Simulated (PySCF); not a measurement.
# Building multiplets from coupling constants

Molfile (atoms numbered from 1):
```
C3H5BO2
     RDKit          3D

 11 11  0  0  0  0  0  0  0  0999 V2000
    1.2645    0.7945    1.1151 O   0  0  0  0  0  0  0  0  0  0  0  0
    1.0688   -0.1194    0.1167 B   0  0  0  0  0  0  0  0  0  0  0  0
    2.1494   -0.7294   -0.4359 O   0  0  0  0  0  0  0  0  0  0  0  0
   -0.3746   -0.4651   -0.3906 C   0  0  0  0  0  0  0  0  0  0  0  0
   -1.5492   -0.3425    0.5716 C   0  0  0  0  0  0  0  0  0  0  0  0
   -1.4626    0.5973   -0.3108 C   0  0  0  0  0  0  0  0  0  0  0  0
    0.4243    1.1536    1.4231 H   0  0  0  0  0  0  0  0  0  0  0  0
    2.9705   -0.4272   -0.0320 H   0  0  0  0  0  0  0  0  0  0  0  0
   -0.4579   -1.2135   -1.1955 H   0  0  0  0  0  0  0  0  0  0  0  0
   -2.0633   -0.8196    1.4022 H   0  0  0  0  0  0  0  0  0  0  0  0
   -1.8486    1.5031   -0.7719 H   0  0  0  0  0  0  0  0  0  0  0  0
  1  2  1  0
  2  3  1  0
  2  4  1  0
  4  5  1  0
  5  6  2  0
  6  4  1  0
  1  7  1  0
  3  8  1  0
  4  9  1  0
  5 10  1  0
  6 11  1  0
M  END
```

- J: B3LYP/pcJ-1 (spin–dipole term only in couplings to heteroatoms)
- structure optimised with PBE0-D3(BJ)/def2-SVP
- NMR shieldings at PBE0/pcSseg-1/GIAO
- code: PySCF 2.14.0 with density-fitted response routines
- one conformer, isolated molecule, relativity neglected, fast rotation and ring inversion assumed for equivalent nuclei

Shifts are taken against calculated references (same method and geometry level): ¹³C (σref 184.41), ¹H (σref 31.27) vs TMS.

Spectrometer: 800 MHz for ¹H. First-order analysis; couplings under 1 Hz (under 4 Hz in carbon signals) are ignored, and nearly equal couplings are merged; the smaller ones broaden or split the lines further.

Problem. What pattern does C4 show in the proton-coupled ¹³C spectrum?

Solution. A doublet at δ 3.7: 162.8 Hz to H9 (1 × ¹H, 1 bond away). Lines in Hz from the centre (relative intensity): +81.4 (1), -81.4 (1). The outer lines are 162.8 Hz apart, the sum of the couplings kept, or 0.809 ppm at this field.

Problem. What pattern does H9 show (¹H)?

Solution. A triplet at δ 0.80: 1.8 Hz to H10/H11 (2 × ¹H, 3 bonds away). Lines in Hz from the centre (relative intensity): +1.8 (1), +0.0 (2), -1.8 (1). The outer lines are 3.6 Hz apart, the sum of the couplings kept, or 0.005 ppm at this field.

Problem. What pattern does H10/H11 show (¹H)?

Solution. A doublet at δ 7.18: 1.8 Hz to H9 (1 × ¹H, 3 bonds away). Lines in Hz from the centre (relative intensity): +0.9 (1), -0.9 (1). The outer lines are 1.8 Hz apart, the sum of the couplings kept, or 0.002 ppm at this field.

OH/NH shifts are gas-phase values; hydrogen bonding in solution moves them, usually downfield. Unscaled 3J(H,H) at this level run about 10 % above measured values.

Wall time of the runs with 11 atoms in the input: PBE0/pcSseg-1 NMR shielding, 9.8 s; B3LYP/pcJ-1 indirect spin-spin coupling, 21 s. They ran on one thread (processor not recorded). This isn't a like-for-like benchmark.
